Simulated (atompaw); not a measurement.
## Logarithmic derivatives: berkelium (Bk), PAW (atompaw)

atompaw 4.2.0.5 input, output lines left out:

```
Bk 97
GGA-PBE scalarrelativistic loggrid 2001 logderivrange -4 5 226
7 7 6 5 0 0
7 1 0
6 2 0.5
5 3 8.5
0 0 0
c
c
c
c
c
c
v
c
c
c
c
v
v
c
c
c
v
c
v
3
3.00 2.90 2.75 1.55
y
2.55
n
n
y
0.55
n
y
2.4
n
custom rrkj gramschmidtortho sinc
bessel
3.00
3.00
2.65
3.00
3.00
3.00
1.05
1.05
```

The phase is arctan(r·u′/u) with u = r·R(r), unwrapped; energies in Ry, scanned from -4 to 5 Ry. A pole is an energy at which the radial function vanishes at the test radius. The pseudo phase is shifted by a multiple of π to meet the all-electron one at the reference energy, and phase errors are pseudo minus all-electron; the curves can meet again beyond the range given. Levels narrower than the energy grid can be missing from the lists of poles.

| channel | radius (bohr) | reference energy (Ry) | poles, all-electron | poles, pseudo | unbroken range about the reference energy with phases within 0.05 rad | phase error 1 Ry above the reference energy (rad) |
| --- | --- | --- | --- | --- | --- | --- |
| s | 3.01 | -0.32 | 2.01 | 2.00, 4.99 | -4.0 to 4.2 | -0.002 |
| p | 3.01 | -0.08 | -1.69, 3.84 | -1.70, 3.02 | below 0.8 | -0.068 |
| d | 3.01 | -0.11 | 0.81 | 0.81 | below 2.6 | +0.000 |
| f | 3.01 | -0.41 | -0.36, 3.77 | -0.36, 3.79 | the whole range | +0.002 |

Phases in the d channel:

```json
{"E (Ry)": "-4.00", "all-electron": "1.400", "pseudo": "1.400"}
{"E (Ry)": "-3.52", "all-electron": "1.387", "pseudo": "1.388"}
{"E (Ry)": "-3.04", "all-electron": "1.372", "pseudo": "1.372"}
{"E (Ry)": "-2.56", "all-electron": "1.351", "pseudo": "1.352"}
{"E (Ry)": "-2.08", "all-electron": "1.322", "pseudo": "1.323"}
{"E (Ry)": "-1.60", "all-electron": "1.277", "pseudo": "1.278"}
{"E (Ry)": "-1.12", "all-electron": "1.194", "pseudo": "1.195"}
{"E (Ry)": "-0.64", "all-electron": "0.974", "pseudo": "0.975"}
{"E (Ry)": "-0.16", "all-electron": "-0.232", "pseudo": "-0.232"}
{"E (Ry)": "0.32", "all-electron": "-1.349", "pseudo": "-1.349"}
{"E (Ry)": "0.80", "all-electron": "-1.568", "pseudo": "-1.568"}
{"E (Ry)": "1.28", "all-electron": "-1.673", "pseudo": "-1.673"}
{"E (Ry)": "1.76", "all-electron": "-1.764", "pseudo": "-1.761"}
{"E (Ry)": "2.24", "all-electron": "-1.885", "pseudo": "-1.872"}
{"E (Ry)": "2.72", "all-electron": "-2.141", "pseudo": "-2.075"}
{"E (Ry)": "3.20", "all-electron": "-3.008", "pseudo": "-2.626"}
{"E (Ry)": "3.68", "all-electron": "-4.096", "pseudo": "-3.730"}
{"E (Ry)": "4.16", "all-electron": "-4.417", "pseudo": "-4.245"}
{"E (Ry)": "4.64", "all-electron": "-4.542", "pseudo": "-4.430"}
```

The atompaw run behind this needed 10 s (wall time) on one thread (processor not recorded).
